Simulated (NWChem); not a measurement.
System meant: In2N2H4F4; SMILES of its parts [F][In]([F])[NH2].[F][In]([F])[NH2]

NWChem input:

```
start job
memory heap 200 mb stack 900 mb global 1100 mb
geometry units angstroms noautoz
  In     1.616607     0.000022     0.006970
  In    -1.616607    -0.000022     0.006970
  N     -0.000012     1.485271     0.016329
  H      0.000348     2.101859    -0.798576
  H     -0.000349     2.087424     0.842017
  F      2.562428    -0.004197     1.718107
  F      2.542699     0.004323    -1.714805
  N      0.000012    -1.485271     0.016329
  H      0.000349    -2.087424     0.842017
  H     -0.000348    -2.101859    -0.798576
  F     -2.562428     0.004197     1.718107
  F     -2.542699    -0.004323    -1.714805
end
basis spherical
  In library def2-svp
  N library def2-svp
  H library def2-svp
  F library def2-svp
end
dft
  xc pbe0
  iterations 150
  mulliken
end
task dft energy
```

End of the output:

```
             Grid Information
             ----------------
          Grid used for XC integration:  medium
          Radial quadrature: Mura-Knowles
          Angular quadrature: Lebedev.
          Tag              B.-S. Rad. Rad. Pts. Rad. Cut. Ang. Pts.
          ---              ---------- --------- --------- ---------
          In                  1.55      123          12.0       590
          N                   0.65       49          10.0       434
          H                   0.35       45          11.0       434
          F                   0.50       49          12.0       434
          Grid pruning is: on
          Number of quadrature shells:   360
          Spatial weights used:  Erf1

          Convergence Information
          -----------------------
          Convergence aids based upon iterative change in
          total energy or number of iterations.
          Levelshifting, if invoked, occurs when the
          HOMO/LUMO gap drops below (HL_TOL):  1.00D-02
          DIIS, if invoked, will attempt to extrapolate
          using up to (NFOCK): 10 stored Fock matrices.

                    Damping( 0%)  Levelshifting(0.5)       DIIS
                  --------------- ------------------- ---------------
          dE  on:    start            ASAP                start
          dE off:    2 iters        150 iters           150 iters

      Screening Tolerance Information
      -------------------------------
          Density screening/tol_rho:  1.00D-10
          AO Gaussian exp screening on grid/accAOfunc:  14
          CD Gaussian exp screening on grid/accCDfunc:  20
          XC Gaussian exp screening on grid/accXCfunc:  20
          Schwarz screening/accCoul:  1.00D-08

      Superposition of Atomic Density Guess
      -------------------------------------

      charge =      49.0 In (Indium)

      symmetry species            s     p     d     f
      number of basis functions =10     7     6
      number of cont. functions = 4     4     2
      number of closed shells   = 5     3     2
      number of open shells     = 0     1     0
      open shell occupation     = 0     1     0
 ------------------------------------------------------------------------
 atomscf:atomd: error in atom scf                   0
 ------------------------------------------------------------------------
 ------------------------------------------------------------------------
  current input line :
    28: task dft energy
 ------------------------------------------------------------------------
 ------------------------------------------------------------------------
 This error has not yet been assigned to a category
 ------------------------------------------------------------------------
 For more information see the NWChem manual at https://nwchemgit.github.io

0:atomscf:atomd: error in atom scf:Received an Error in Communication
```

### Question
Find the fault in this run and fix the input.

### Answer
The program stopped with an error. Cause: the def2 basis of a heavy element holds valence functions alone and wants its effective core potential (without it all electrons must fit into that basis). This input runs:
```
start job
memory heap 200 mb stack 900 mb global 1100 mb
geometry units angstroms noautoz
  In     1.616607     0.000022     0.006970
  In    -1.616607    -0.000022     0.006970
  N     -0.000012     1.485271     0.016329
  H      0.000348     2.101859    -0.798576
  H     -0.000349     2.087424     0.842017
  F      2.562428    -0.004197     1.718107
  F      2.542699     0.004323    -1.714805
  N      0.000012    -1.485271     0.016329
  H      0.000349    -2.087424     0.842017
  H     -0.000348    -2.101859    -0.798576
  F     -2.562428     0.004197     1.718107
  F     -2.542699    -0.004323    -1.714805
end
basis spherical
  * library def2-svp
end
ecp
  In library def2-ecp
end
dft
  xc pbe0
  iterations 150
  mulliken
end
task dft energy
```
It converges to -890.83139 Ha (PBE0/def2-SVP with def2 effective core potentials on In).
